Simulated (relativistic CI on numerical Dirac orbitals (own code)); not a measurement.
Line list: Electric-dipole lines, Bh29+

These numbers are calculated, not measured: Dirac-Coulomb-Breit CI, separate exchange-only KLI orbitals for each configuration, QED by a radiative potential, unscaled Slater integrals (own radial code, finite nucleus).

Configuration list (outside the closed core [Kr] 4d10 4f14): 5s2.5p6.5d10, 5s2.5p6.5d9.5f, 5s2.5p6.5d9.6s, 5s2.5p6.5d9.5g, 5s2.5p5.5d10.5f, 5s2.5p6.5d9.6p, 5s2.5p5.5d10.5g, 5s.5p6.5d10.5f, 5s2.5p6.5d9.6d, 5s2.5p5.5d10.6s, 5s2.5p6.5d9.7s, 5s2.5p6.5d9.6f, 5s.5p6.5d10.5g, 5s2.5p5.5d10.6p, 5s2.5p6.5d9.7p, 5s2.5p6.5d9.6g, 5s2.5p6.5d9.7d, 5p6.5d10.5f2, 5p6.5d9.5f3, 5p6.5d9.5f2.6s, 5p6.5d9.5f2.5g, 5p5.5d10.5f3, 5p6.5d9.5f2.6p, 5p5.5d10.5f2.5g. Double excitations out of closed p, d and f shells are left out; levels of such configurations are missing from the list, as are those of other unlisted configurations, and high levels can miss mixing partners. These lack a partner that the ground configuration has and come out too high: 5s2.5p6.5d9.6d, 5s2.5p5.5d10.6s, 5s2.5p6.5d9.7s, 5s2.5p6.5d9.6f, 5s2.5p5.5d10.6p.

| λ vac (nm) | Lower | Upper | A (s⁻¹) | gf | Branching (%) |
| --- | --- | --- | --- | --- | --- |
| 3.2139 | 5s2.5p6.5d10 1S_0 [1] | 5s2.5p5.5d10.6s 1P°_1 [67] | 2.89e+12 | 1.34e+00 | 64.0 |
| 3.7467 | 5s2.5p6.5d9.5f 1H°_5 [20] | 5s2.5p5.5d10.5f 3G_4 [127] | 3.70e+12 | 7.01e+00 | 57.5 |
| 3.7468 | 5s2.5p6.5d9.5f 3H°_4 [16] | 5s2.5p5.5d10.5f 3G_3 [124] | 3.84e+12 | 5.66e+00 | 59.4 |
| 4.0514 | 5s2.5p6.5d10 1S_0 [1] | 5s2.5p6.5d9.6p 1P°_1 [32] | 1.84e+12 | 1.36e+00 | 86.4 |
| 4.5794 | 5s2.5p6.5d10 1S_0 [1] | 5s2.5p6.5d9.6p 3D°_1 [29] | 2.51e+12 | 2.37e+00 | 98.9 |
| 5.1560 | 5s2.5p6.5d10 1S_0 [1] | 5s2.5p6.5d9.5f 1P°_1 [25] | 8.93e+12 | 1.07e+01 | 100.0 |
| 6.0525 | 5s2.5p6.5d9.5f 3P°_0 [2] | 5s2.5p6.5d9.5g 3D_1 [56] | 1.08e+12 | 1.77e+00 | 34.1 |
| 6.1157 | 5s2.5p6.5d9.5f 3P°_1 [3] | 5s2.5p6.5d9.5g 3F_2 [57] | 8.25e+11 | 2.31e+00 | 29.7 |
| 6.1215 | 5s2.5p6.5d9.5f 3P°_1 [3] | 5s2.5p6.5d9.5g 3D_1 [56] | 1.45e+12 | 2.45e+00 | 46.1 |
| 6.2217 | 5s2.5p6.5d9.5f 3D°_2 [5] | 5s2.5p6.5d9.5g 3F_2 [57] | 1.27e+12 | 3.69e+00 | 45.8 |
| 6.2327 | 5s2.5p6.5d9.5f 3D°_2 [5] | 5s2.5p6.5d9.5g 3G_3 [55] | 7.02e+11 | 2.86e+00 | 29.0 |
| 6.2830 | 5s2.5p6.5d9.5f 1D°_2 [9] | 5s2.5p5.5d10.5f 1D_2 [61] | 9.02e+11 | 2.67e+00 | 36.8 |
| 6.2922 | 5s2.5p6.5d9.5f 1D°_2 [9] | 5s2.5p5.5d10.5f 3D_3 [60] | 1.09e+12 | 4.53e+00 | 40.8 |
| 6.2990 | 5s2.5p6.5d9.5f 3F°_3 [6] | 5s2.5p6.5d9.5g 3G_3 [55] | 9.78e+11 | 4.07e+00 | 40.4 |
| 6.3150 | 5s2.5p6.5d9.5f 3G°_4 [7] | 5s2.5p6.5d9.5g 3G_3 [55] | 5.40e+11 | 2.26e+00 | 22.3 |
| 6.3369 | 5s2.5p6.5d9.5f 3F°_3 [6] | 5s2.5p6.5d9.5g 3G_4 [54] | 6.90e+11 | 3.74e+00 | 38.3 |
| 6.3495 | 5s2.5p6.5d9.5f 3H°_6 [8] | 5s2.5p6.5d9.5g 3G_5 [58] | 5.90e+11 | 3.92e+00 | 29.8 |
| 6.3530 | 5s2.5p6.5d9.5f 3G°_4 [7] | 5s2.5p6.5d9.5g 3G_4 [54] | 5.60e+11 | 3.05e+00 | 31.1 |
| 6.3766 | 5s2.5p6.5d9.5f 3H°_5 [4] | 5s2.5p6.5d9.6d 3G_4 [48] | 4.07e+11 | 2.24e+00 | 37.2 |
| 6.3930 | 5s2.5p6.5d9.5f 3F°_4 [10] | 5s2.5p5.5d10.5f 3F_4 [59] | 8.13e+11 | 4.48e+00 | 34.0 |
| 6.4361 | 5s2.5p6.5d9.5f 3H°_4 [16] | 5s2.5p6.5d9.5g 3I_5 [71] | 1.27e+12 | 8.64e+00 | 97.0 |
| 6.4396 | 5s2.5p6.5d9.5f 3G°_5 [11] | 5s2.5p5.5d10.5f 3F_4 [59] | 6.56e+11 | 3.67e+00 | 27.4 |
| 6.4397 | 5s2.5p6.5d9.5f 3G°_4 [7] | 5s2.5p6.5d9.5g 1H_5 [50] | 9.53e+11 | 6.52e+00 | 72.1 |
| 6.4510 | 5s2.5p6.5d9.5f 3H°_5 [4] | 5s2.5p6.5d9.5g 3I_6 [47] | 1.24e+12 | 1.00e+01 | 96.7 |
| 6.4551 | 5s2.5p6.5d9.5f 3G°_3 [18] | 5s2.5p6.5d9.5g 3H_4 [79] | 9.69e+11 | 5.45e+00 | 70.8 |
| 6.4594 | 5s2.5p6.5d9.5f 3D°_3 [12] | 5s2.5p5.5d10.5f 3D_3 [60] | 8.30e+11 | 3.63e+00 | 31.1 |
| 6.4705 | 5s2.5p6.5d9.5f 3D°_3 [12] | 5s2.5p5.5d10.5f 3F_4 [59] | 7.42e+11 | 4.19e+00 | 31.0 |
| 6.4752 | 5s2.5p6.5d9.5f 3F°_4 [10] | 5s2.5p6.5d9.5g 3G_5 [58] | 7.90e+11 | 5.46e+00 | 39.9 |
| 6.5231 | 5s2.5p6.5d9.5f 3G°_5 [11] | 5s2.5p6.5d9.5g 3G_5 [58] | 4.86e+11 | 3.41e+00 | 24.5 |
| 6.5694 | 5s2.5p6.5d9.6s 3D_3 [14] | 5s2.5p5.5d10.6s 3P°_2 [63] | 1.44e+12 | 4.65e+00 | 86.5 |
| 6.5749 | 5s2.5p6.5d9.6p 3F°_4 [30] | 5s2.5p5.5d10.6p 3D_3 [106] | 1.29e+12 | 5.86e+00 | 66.2 |
| 6.5802 | 5s2.5p6.5d9.5g 3I_7 [44] | 5s2.5p5.5d10.5g 3H°_6 [152] | 1.12e+12 | 9.49e+00 | 41.5 |
| 6.6266 | 5s2.5p6.5d9.5f 3G°_4 [22] | 5s2.5p6.5d9.5g 3H_5 [78] | 1.17e+12 | 8.49e+00 | 87.3 |
| 6.6341 | 5s2.5p6.5d9.5f 3H°_6 [8] | 5s2.5p6.5d9.5g 3I_7 [44] | 1.19e+12 | 1.17e+01 | 100.0 |
| 6.6508 | 5s2.5p6.5d9.5f 1H°_5 [20] | 5s2.5p6.5d9.5g 1I_6 [72] | 1.21e+12 | 1.04e+01 | 99.8 |
| 6.6529 | 5s2.5p6.5d9.5f 3F°_3 [21] | 5s2.5p6.5d9.5g 3G_4 [76] | 9.25e+11 | 5.52e+00 | 72.5 |
| 6.6539 | 5s2.5p6.5d9.5f 3G°_5 [11] | 5s2.5p6.5d9.5g 3H_6 [52] | 1.09e+12 | 9.44e+00 | 88.3 |
| 6.6945 | 5s2.5p6.5d9.5f 3H°_5 [4] | 5s2.5p5.5d10.5f 3G_4 [41] | 6.50e+11 | 3.93e+00 | 79.8 |
| 6.7774 | 5s2.5p6.5d9.5f 3H°_6 [8] | 5s2.5p5.5d10.5f 3G_5 [43] | 5.20e+11 | 3.94e+00 | 68.9 |
| 9.3812 | 5s2.5p6.5d9.6p 3F°_3 [27] | 5s2.5p6.5d9.6d 3G_4 [48] | 5.98e+11 | 7.11e+00 | 54.6 |
| 11.270 | 5s2.5p6.5d9.6s 3D_3 [14] | 5s2.5p6.5d9.6p 3F°_4 [30] | 3.25e+11 | 5.56e+00 | 100.0 |
| 13.207 | 5s2.5p6.5d9.6d 3G_4 [48] | 5s2.5p6.5d9.6f 3H°_5 [92] | 3.77e+11 | 1.08e+01 | 81.9 |
| 14.435 | 5s2.5p6.5d9.6d 3G_5 [64] | 5s2.5p6.5d9.6f 3H°_6 [96] | 3.19e+11 | 1.29e+01 | 81.3 |
| 15.381 | 5s2.5p6.5d9.6f 3H°_6 [96] | 5s2.5p6.5d9.6g 3I_7 [135] | 3.24e+11 | 1.72e+01 | 52.1 |
| 15.688 | 5s2.5p6.5d9.6p 3F°_4 [30] | 5s2.5p6.5d9.6d 3G_5 [64] | 2.00e+11 | 8.14e+00 | 36.8 |

Terms are leading LS components. Brackets give the number of a level in order of energy, since labels repeat. The list gives strong lines, with weight on those to low levels, without lines whose two gauges differ by over a factor of 2.5, among the lowest 195 of 4126 levels, so that lines to higher ones, which can be the strongest, are missing. Levels whose partners in the same complex of configurations lie outside the list can be far off, and so can their lines. Rates are taken at the computed energies, electric ones in the length gauge.

At this charge energies of transitions that change n are usually good to better than 1 %, and those within a shell (Δn = 0) to a few per cent.

LS names give the leading component of a level, which can be under half, so a name can repeat, a term be missing and a line seem to break the LS rules.

Time and hardware: the calculation behind this took 5 s of wall time on one thread of Arm Neoverse V1. The host was shared with other jobs, which can slow a run.
